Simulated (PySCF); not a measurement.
FGa, neutral, multiplicity 1. Atoms are numbered in the order given.

```xyz
2

Ga     0.0000     0.0000    -0.4056
F      0.0000     0.0000     1.3971
```
Charge 0, spin multiplicity 1.

The structure is a stationary point at B3LYP-D3(BJ)/def2-TZVPD.

Calculation: B3LYP/def2-TZVPD run with PySCF.

Mulliken values depend strongly on the basis, most of all with diffuse functions as here. ESP charges are fitted to the potential on shells at 1.4 to 2.0 van der Waals radii. Atomic charges (e):

```
atom  ESP fit  meta-Löwdin    IAO  Mulliken
----  -------  -----------  -----  --------
Ga1      0.33            ?   0.56      0.34
F2      -0.33            ?  -0.56     -0.34
```

Problem. Fill in the missing entries. (Estimate from the structure and the level; the computed values follow.)

Solution. 
- Ga1, meta-Löwdin: 0.53
- F2, meta-Löwdin: -0.53
